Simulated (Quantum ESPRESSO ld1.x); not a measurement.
Results of a calculation; reference values are marked as such.
All-electron atom: Mo XIX in [Ar] 3d6.

Level of theory: scalar-relativistic Kohn-Sham, LDA (Slater exchange, Perdew-Zunger correlation), spin-polarised, spherical densities, point nucleus; open shells are filled with parallel spins first (ld1.x of Quantum ESPRESSO 7.5).

Energy parts (eV):
| part | energy |
|---|---|
| total | -105704.06 |
| kinetic | 109104.46 |
| electron-nucleus | -241000.98 |
| Hartree | 28930.73 |
| exchange-correlation | -2738.27 |

Orbitals (lengths in bohr, moments of r in powers of bohr; <r^-3> diverges for s and p1/2; r(90%) holds 90 % of the orbital's charge):
orbital,occ.,eigenvalue (eV),<r^4>,<r^-3>,r(90%)
1s up,1,-20374.8,7.234e-06,-,0.0631
1s down,1,-20374.6,7.233e-06,-,0.0631
2s up,1,-3372.21,0.001321,-,0.237
2s down,1,-3364.10,0.001315,-,0.237
2p up,3,-3079.00,0.0009427,2556,0.218
2p down,3,-3072.74,0.0009364,2565,0.217
3s up,1,-987.607,0.05457,-,0.599
3s down,1,-977.961,0.05537,-,0.601
3p up,3,-891.467,0.05587,489.7,0.604
3p down,3,-881.694,0.05689,483.6,0.607
3d up,5,-742.326,0.04740,68.51,0.582
3d down,1,-731.073,0.04890,67.87,0.587

The highest occupied level is 3d down at -731.07 eV. Spin moment in Bohr magnetons: 4.

Run time: the run behind this took 0.73 s of wall time on one thread (processor not recorded).
